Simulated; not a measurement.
Reactions of C2H4GaNO, SMILES `[CH3][GaH][N]=C=O`.

Computed with an electronic-structure code on PBE0-D4/def2-TZVP structures; ΔE is electronic, products minus reactants. CBS: MP2 limit from def2 TZ/QZ plus the TZ coupled-cluster correction, frozen cores. This one scheme is used for every species. DFT in def2-TZVPP. B3LYP here is the variant with VWN-RPA as its local correlation; programs differ in this. For Ga, Se outer-core shells are correlated without core-valence functions, which leaves a few kJ/mol of doubt a bond. Scalar relativity is left out up to krypton. One conformer a species, not always the lowest. Close contacts that the SMILES don't draw, and that count in the energies: O···B 1.68 Å in `BCO`; O···Ga 2.46 Å in `[CH3][GaH][BH]CO`.

```tsv
reaction	PBE0-D4 (kJ/mol)	ωB97M-V (kJ/mol)	B3LYP-D4 (kJ/mol)	CCSD(T)/CBS(def2) (kJ/mol)
`[CH3][GaH][N]=C=O` + ethane → `C[CH2][GaH][CH3]` + `N=C=O`	118	120	123	120
`[CH3][GaH][N]=C=O` + `BCO` → `[CH3][GaH][BH]CO` + `N=C=O`	93	97	94	97
`[CH3][GaH][N]=C=O` + `C[SeH]` → `[CH3][GaH][Se]C` + `N=C=O`	-23	-16	-18	-18
`[CH3][GaH][N]=C=O` + `N=C[SiH3]` → `[CH3][GaH]/[N]=C\[SiH3]` + `N=C=O`	60	66	57	64
`[CH3][GaH][N]=C=O` + NH₃ → `[CH3][GaH][NH2]` + `N=C=O`	46	45	46	44
```

Largest T1 diagnostic: 0.018, for `N=C=O`.

Wall-clock times of runs on species here: PBE0-D4/def2-TZVP vibrational analysis (10 runs), 7.5 s to 3.6 min each. They ran on 2 to 4 threads of AMD EPYC 7R13 or Arm Neoverse V2 (where recorded). Some shared hosts; development build.
